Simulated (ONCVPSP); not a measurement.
**Before and after: ONCV potential for Cf (Z = 98)**

* Element: californium (Cf)
* Generator: ONCVPSP 4.0.1
* Type: optimised norm-conserving Vanderbilt (ONCV)
* Functional: PBE
* Relativity: scalar-relativistic
* Frozen core: [Xe] 4f14 5d10
* Valence charge: 20
* Reference configuration: 5f10 6s2 6p6 7s1.75 (charge +0.25)
* Partial waves: 6s+7s: rc 2.15 bohr, ncon 4, nbas 8, qcut 6.4 1/bohr, 2 projectors; 6p: rc 2.70 bohr, ncon 3, nbas 7, qcut 5.5 1/bohr, 3 projectors, debl 0.8 Ha; d scattering state at 0.36 Ha: rc 2.70 bohr, ncon 4, nbas 7, qcut 3.2 1/bohr, 2 projectors, debl 0.9 Ha; 5f: rc 1.25 bohr, ncon 3, nbas 8, qcut 12.5 1/bohr, 2 projectors, debl 1 Ha
* Local potential: polynomial inside 1.15 bohr (lpopt 4, dvloc0 0 Ha)
* Core correction: Teter function, fcfact 3.75, rcfact 1.6

In the p channel the program set the typed energies aside and used -0.944, 0.250, 1.050 Ha. In the d channel the program set the typed energies aside and used 0.050, 0.950 Ha.

Change: s: qcut 7.6; p: qcut 6.5; d: qcut 3.8; f: qcut 14.9.

Cutoffs: the cutoffs (Ha) at which the residual kinetic energy of the hardest occupied pseudo-wave falls to 1 and 0.1 mHa per electron; they do not see the model core or the augmentation charge, which bear on the density cutoff. Errors are all-electron minus pseudo energies relative to the spin-unpolarised reference configuration.

Predict the effect on cutoff, ghosts and configuration errors.

The potential gets harder (62 Ha and 70 Ha → 74 Ha and 85 Ha); both files keep a bound ghost (s); of the 4 tests that both files solve, the error grows in 0 and shrinks in 1 by more than 15 % and 0.3 meV (median size 9.1 → 9.9 meV).

```tsv
quantity	base	changed
cutoff, loose	62 Ha	74 Ha
cutoff, tight	70 Ha	85 Ha
loose cutoff by channel	s 13 Ha, p 6.2 Ha, f 62 Ha	s 16 Ha, p 8.3 Ha, f 74 Ha
bound ghosts	s	s
GHOST(+) flags under 300 eV	p at 126.8 eV	p at 132.8 eV, p at 142.4 eV
error for 5f10 6s2 6p6 7s2, meV [ΔE -1.15 eV]	+0.8	+0.8
error for 5f10 6s2 6p6 7s1, meV [ΔE 5.44 eV]	-4.3	-4.5
error for 5f10 6s2 6p6 7s0, meV [ΔE 17.77 eV]	-14	-15
error for 5f8 6s2 6p6 7s0, meV [ΔE 84.09 eV]	+166	+82
s: phases at 2.19 bohr within 0.05 rad from the reference energy up to (Ha; the scan ends near 5)	to the end of the scan	to the end of the scan
p: phases at 2.75 bohr within 0.05 rad from the reference energy up to (Ha; the scan ends near 5)	4.1	4.3
d: phases at 2.75 bohr within 0.05 rad from the reference energy up to (Ha; the scan ends near 5)	4.8	4.2
f: phases at 1.27 bohr within 0.05 rad from the reference energy up to (Ha; the scan ends near 5)	to the end of the scan	to the end of the scan
rms error of d²Exc/dni dnj with the model core, mHa	2.13	1.92
```

 A true bound ghost makes a file unfit for plane-wave use even where its test errors are small: the radial tests pick states by their node count and pass the ghost by.

Of two timed runs behind this, the shorter took 5.3 s of wall time and the longer 6.8 s, on one thread (processor not recorded).
